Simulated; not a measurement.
Ge3C2. Total charge 0; singlet. Geometry PBE-D4/def2-SVP, basis def2-TZVP.

```xyz
5

Ge    1.3329    1.4974   -0.2732
Ge   -1.1258    1.1289   -0.2082
Ge   -0.7941   -0.8741    1.3329
C    -0.0370   -1.4483   -0.4233
C     0.6240   -0.3040   -0.4283
```

```json
{"run": "A", "HOMO (eV)": "-5.75", "LUMO (eV)": "-3.34"}
{"run": "B", "HOMO (eV)": "-5.47", "LUMO (eV)": "-3.59"}
{"run": "C", "HOMO (eV)": "-5.29", "LUMO (eV)": "-3.41"}
{"run": "D", "HOMO (eV)": "-5.22", "LUMO (eV)": "-3.56"}
{"run": "E", "HOMO (eV)": "-6.02", "LUMO (eV)": "-2.94"}
```

Another isomer (singlet) lies 0.21 eV lower at PBE0-D4/def2-TZVP; other spin states weren't run for this one.

Problem. The runs used B97M-V, PBE, PBE0, r2SCAN, r2SCANh. Estimate which is which.

Solution. A r2SCANh (10 % exact exchange); B r2SCAN (0 % exact exchange); C B97M-V (0 % exact exchange); D PBE (0 % exact exchange); E PBE0 (25 % exact exchange). Exact exchange lowers occupied and raises empty levels; among semilocal functionals meta-GGAs tend to open the gap a little, and such runs are hard to tell apart. The gap grows from 1.66 eV (PBE) to 3.08 eV (PBE0). The restricted singlet is unstable towards broken spin symmetry in Hartree–Fock (as tested in another run); at r2SCANh-D4/def2-TZVP, r2SCAN-D4/def2-TZVP, B97M-V/def2-TZVP, PBE-D4/def2-TZVP and others this wasn't settled.

Wall time of the runs with 5 atoms in the input: PBE-D4/def2-TZVP single point, 4 s; r2SCAN-D4/def2-TZVP single point, 6 s; PBE0-D4/def2-TZVP single point, 7.5 s; r2SCANh-D4/def2-TZVP single point, 8.5 s; B97M-V/def2-TZVP single point, 9.5 s. They ran on 4 threads of Intel Xeon at 2.7 GHz. The times give a sense of scale, and aren't a controlled comparison. The hosts were shared with other jobs. The program was a development build.
